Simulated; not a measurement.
All-electron atom: Lr II in [Rn] 5f14 7s2.

Calculated with a radial shooting solver on a logarithmic mesh with Libxc functionals: scalar-relativistic Kohn-Sham, LB94 model potential, spin-polarised, spherical densities, finite nucleus; Fermi nuclear charge, rms radius 5.95 fm (estimated from 0.836 A^(1/3) + 0.57 fm).

Energy parts (Ry):
| part | energy |
|---|---|
| kinetic | 93447.1634 |
| electron-nucleus | -194705.9454 |
| Hartree | 27436.4198 |
(The LB94 potential has no energy functional, so no total or exchange-correlation energy is given.)

Orbitals (lengths in bohr, moments of r in powers of bohr; r(90%) holds 90 % of the orbital's charge):
| orbital | occ. | eigenvalue (Ry) | r(90%) | <r> |
|---|---|---|---|---|
| 1s | 2 | -11334.94 | 0.0214 | 0.01141 |
| 2s | 2 | -2220.450 | 0.0752 | 0.04783 |
| 2p | 6 | -1759.121 | 0.0759 | 0.04626 |
| 3s | 2 | -581.3212 | 0.182 | 0.1239 |
| 3p | 6 | -456.4998 | 0.196 | 0.1309 |
| 3d | 10 | -366.6286 | 0.185 | 0.1199 |
| 4s | 2 | -158.3133 | 0.380 | 0.2658 |
| 4p | 6 | -117.8854 | 0.420 | 0.2916 |
| 4d | 10 | -83.67582 | 0.443 | 0.3009 |
| 4f | 14 | -49.72967 | 0.442 | 0.2891 |
| 5s | 2 | -37.77949 | 0.752 | 0.5333 |
| 5p | 6 | -24.57463 | 0.866 | 0.6095 |
| 5d | 10 | -12.70494 | 1.02 | 0.7018 |
| 5f | 14 | -1.95758 | 1.56 | 0.9823 |
| 6s | 2 | -6.33638 | 1.66 | 1.166 |
| 6p | 6 | -3.27213 | 2.15 | 1.487 |
| 6d | 0 | -0.98504 | 3.73 | 2.422 |
| 6f | 0 | -0.26804 | 11.3 | 7.629 |
| 7s | 2 | -1.18284 | 4.36 | 3.014 |
| 7p | 0 | -0.71460 | 6.08 | 4.211 |

The highest occupied level is 7s at -16.093 eV. The electron density at the nucleus is 1.786e+07 e/bohr^3 (large components only). Summed over all electrons, <r^2> = 66.94 bohr^2, which gives a Langevin (diamagnetic) susceptibility term of -53 x 10^-6 cm^3/mol. The density falls to 0.001 e/bohr^3 at r = 4.43 bohr.

Time and hardware: the calculation behind this needed 17 s of wall time on one thread (processor not recorded).
